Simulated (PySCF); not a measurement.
Match the calculated data to a structure.

All candidates are C4H6O2Si.

- Rotational structure: rotational constants A, B, C: 7.631, 1.265, 1.099 GHz [GFN2-xTB]
- Dipole: 1.37 D [CAM-B3LYP/def2-SVPD]
- 13C NMR: chemical shifts (computed TMS as zero) by class: 152.4 (1 C), 145.6 (1 C), 134.0 (1 C), 107.9 (1 C) ppm [GIAO PBE0/pcSseg-1]
- Triplet: lowest triplet excitation (Tamm–Dancoff): 3.87 eV [TDA CAM-B3LYP/def2-SVPD]
- 1H NMR: chemical shifts (computed TMS as zero) by class: 7.43 (1 H), 7.31 (1 H), 6.33 (1 H), 5.13 (3 H) ppm [GIAO PBE0/pcSseg-1]
- Polarisability: 75.5 au [CAM-B3LYP/def2-SVPD]

Gas-phase values; electronic properties from PySCF, density fitting. Levels stand in brackets. Isolated species at its GFN2-xTB geometry (one conformer only). NMR classes are plain means over equivalent atoms (diastereotopic ones count apart unless rotation or inversion swaps them), as if these changed places fast.

**Question.** Which candidate is it?
A. `O=C=C(C=O)C[SiH3]`
B. `C#CC(=O)C[SiH2]O`
C. `[SiH3]Oc1ccoc1`
D. `O=COC1=C[C@H]1[SiH3]`

**Answer.** C. It is `[SiH3]Oc1ccoc1`. Numbering: `[SiH3:1][O:2][c:3]1[cH:4][cH:5][o:6][cH:7]1`. Its formula, C4H6O2Si, gives 3 degrees of unsaturation: 1 ring and 2 π bonds in the structure found (Kekulé form). 4 carbons fall into 4 classes; from least to most shielded: aromatic carbon bearing oxygen [C3] (152.4 ppm), aromatic CH next to a ring oxygen [C5] (145.6 ppm), aromatic CH next to a ring oxygen [C7] (134.0 ppm), aromatic CH carbon [C4] (107.9 ppm). Hydrogen classes from least to most shielded: 1 H on an aromatic CH next to a ring oxygen, C7 (7.43 ppm), 1 H on an aromatic CH next to a ring oxygen, C5 (7.31 ppm), 1 H on an aromatic CH carbon, C4 (6.33 ppm), 3 H on an oxygen-bound silicon, Si1 (5.13 ppm). The optimised geometry has point group Cs and is an asymmetric top.

The others, at the same levels:
- `O=C=C(C=O)C[SiH3]` fails: its computed 13C shifts are 210.5 (1 C), 186.2 (1 C), 49.4 (1 C), 4.1 (1 C) ppm, 1H shifts are 10.01 (1 H), 3.93 (3 H), 1.53 (2 H) ppm and rotational constant A is 2.749 GHz (against 7.631 GHz).
- `C#CC(=O)C[SiH2]O` fails: its computed 13C shifts are 194.2 (1 C), 88.3 (1 C), 86.3 (1 C), 42.6 (1 C) ppm, 1H shifts are 5.04 (2 H), 3.36 (1 H), 2.91 (1 H), 2.64 (2 H) ppm and rotational constant A is 4.303 GHz (against 7.631 GHz).
- `O=COC1=C[C@H]1[SiH3]` fails: its computed 13C shifts are 162.0 (1 C), 141.6 (1 C), 89.7 (1 C), 13.3 (1 C) ppm, 1H shifts are 8.23 (1 H), 6.01 (1 H), 3.90 (3 H), 1.63 (1 H) ppm and rotational constant A is 6.284 GHz (against 7.631 GHz).

Each candidate is one conformer, not necessarily the lowest. Dipoles, sizes and rotational constants follow the conformer. The torsions of the flexible species, by atom-mapped SMILES:
- `[SiH3:1][O:2][c:3]1[cH:4][cH:5][o:6][cH:7]1`: Si1–O2–C3–C4 0°
- `[O:1]=[C:2]=[C:3]([CH:4]=[O:5])[CH2:6][SiH3:7]`: C2–C3–C4–O5 179°, C2–C3–C6–Si7 -107°
- `[CH:1]#[C:2][C:3](=[O:4])[CH2:5][SiH2:6][OH:7]`: C2–C3–C5–Si6 111°, C3–C5–Si6–O7 46°, H–O7–Si6–C5 -17°
- `[O:1]=[CH:2][O:3][C:4]1=[CH:5][C@H:6]1[SiH3:7]`: O1–C2–O3–C4 0°, C2–O3–C4–C5 -1°

Cost: 8 timed runs behind this (inputs of 13 atoms) took 17 to 53 s of wall time each (median 36 s), on one thread of Arm Neoverse N1 or Arm Neoverse V2 (where recorded). Of these: PBE0/pcSseg-1 NMR shielding (4 runs), 17 to 41 s each; TDDFT CAM-B3LYP/def2-SVPD, 31 s; TDDFT B3LYP/def2-SVPD (2 runs), 51 to 53 s each. Each time covers all that its run computed. Some hosts were shared with other jobs, which can slow a run.
